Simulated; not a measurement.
A geometry relaxed with PBE0-D4/def2-TZVP, charge 0, multiplicity 1:

```xyz
4

H      1.9330    -0.0270    -0.3701
Si     0.4928    -0.0421    -0.7219
H     -1.7279     0.0450     0.7181
C     -0.6979     0.0240     0.3990
```

Question: Write the SMILES of this molecule.

Answer: `C#[SiH]`
